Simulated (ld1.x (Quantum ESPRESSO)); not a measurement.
Pseudopotential generation for zinc: PAW, LDA (PZ), fully relativistic.

- Element: zinc (Zn)
- Generator: ld1.x (Quantum ESPRESSO) 7.5
- Type: PAW
- Functional: LDA (PZ)
- Relativity: fully relativistic
- Frozen core: [Ne]
- Valence charge: 20
- Reference configuration: 3s2 3p6 3d10 4s0 4p0 (charge +2)
- Partial waves: 3s (bound): rcut 0.90, rcutus 1.05 bohr; 4s (bound, empty): rcut 0.90, rcutus 1.05 bohr; 3p (bound): rcut 1.00, rcutus 1.20 bohr; 4p (bound, empty): rcut 1.00, rcutus 1.20 bohr; 3d (bound): rcut 1.25, rcutus 1.50 bohr; 3d channel at 2.5 Ry: rcut 1.25, rcutus 1.50 bohr
- Local potential: all-electron potential smoothed inside 1.10 bohr (lloc = -1)
- Core correction: Bessel-smoothed model core, default radius (core density twice the valence density)
- Augmentation charge: BESSEL, radius 0.70 bohr

Open shells are filled in proportion to 2j + 1 (rel_dist='average').

All-electron outer shells of the reference configuration (LDA (PZ), scalar-relativistic, ld1.x):

| shell | level (eV) | outermost node (bohr) | outermost maximum (bohr) |
| --- | --- | --- | --- |
| 2p | -1024.11 | – | 0.15 |
| 3s | -149.60 | 0.28 | 0.59 |
| 3p | -104.26 | 0.25 | 0.59 |
| 3d | -31.22 | – | 0.56 |
| 4s | -23.24 | 0.84 | 1.89 |
| 4p | -15.70 | 0.91 | 2.25 |

(1) Tests: 3s2 3p6 3d10 4s2 4p0; 3s2 3p6 3d10 4s1 4p0; 3s2 3p6 3d9 4s0 4p0; 3s2 3p5 3d10 4s2 4p0; 3s2 3p6 3d10 4s1.5 4p0; 3s2 3p6 3d10 4s0 4p1; 3s2 3p6 3d10 4s1 4p1. Which has the largest error in its energy relative to the reference configuration, and how large is it?

The ghost test of this file was not conclusive.

Results:

(1) 3s2 3p5 3d10 4s2 4p0, with -11 meV (all-electron minus pseudo) on +62.99 eV.

Time and hardware: the run behind this needed 6.1 s on one thread (processor not recorded).
